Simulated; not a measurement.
Cost and result up the ladder for Ag(NCMe)Cl (C₂H₃AgClN) (8 atoms). The state is a singlet with charge 0. Geometry: r2SCAN-D4/def2-SVP.

```xyz
8

Ag    1.8616    2.1425   -0.1140
C    -0.2414   -0.2752    0.0136
C    -1.1882   -1.3668    0.0726
Cl    3.3546    3.8523   -0.2028
N     0.5174    0.6000   -0.0332
H    -1.9735   -1.1444    0.8106
H    -0.6749   -2.2948    0.3661
H    -1.6555   -1.5136   -0.9128
```

The program on 2 threads of Intel Xeon 6975P-C on a shared host. Times are rough, and most runs start from the orbitals of an earlier one. PBE0-D4/def2-TZVP serves as the yardstick here, not as an exact answer. Differences are given only for rows in sets of like size (and for xTB, whose basis is part of the method), since another set adds its own error. Binding counts from free atoms at the same level (Ag doublet, C triplet, Cl doublet, N quartet, H doublet; other spins of the atoms weren't run), without zero-point energy or a counterpoise term.

In the def2 sets Ag takes a core potential; there is no spin–orbit coupling. B3LYP takes the VWN-RPA correlation. Correlated methods freeze 8 core orbitals; core or outer-core shells of Ag are correlated, in sets that lack core-valence functions. The rows differ in basis, and correlated rows in double-zeta sets carry the largest basis error. No other spin state of charge 0 was run.

Correlated methods converge slowly with the basis, most of all in double-zeta sets.

| level | functions | binding energy per atom (eV) | difference from PBE0-D4/def2-TZVP (eV) | remarks |
| --- | --- | --- | --- | --- |
| B97M-V/def2-TZVP | 188 | 3.89 | -0.01 | – |
| PBE-D4/def2-TZVP (with forces) | 188 | 4.02 | 0.12 | – |
| B3LYP-D4/def2-TZVP | 188 | 3.87 | -0.02 | – |
| r2SCAN-D4/def2-TZVP | 188 | 3.90 | 0.00 | – |
| MP2/def2-TZVP | 188 | 3.87 | -0.03 | test for broken spin undecided |
| PBE0-D4/def2-TZVP | 188 | 3.90 | 0.00 | – |
| PBE0-D4/def2-SVP | 106 | 3.93 | – | – |
| revPBE-D4/def2-TZVP | 188 | 3.90 | 0.00 | – |
| CCSD(T)/def2-SVP | 106 | 3.70 | – | test for broken spin undecided |
| PBE-D4/def2-SVP | 106 | 4.06 | – | – |

Question: Estimate how long each takes.

Answer: PBE-D4/def2-SVP 0.85 s; PBE0-D4/def2-SVP 1.4 s; revPBE-D4/def2-TZVP 1.5 s; PBE-D4/def2-TZVP (with forces) 1.9 s; MP2/def2-TZVP 2 s; B3LYP-D4/def2-TZVP 2.1 s; PBE0-D4/def2-TZVP 2.1 s; r2SCAN-D4/def2-TZVP 2.8 s; B97M-V/def2-TZVP 5.5 s; CCSD(T)/def2-SVP 11 s. On shared hardware such times vary by a factor of up to 3.
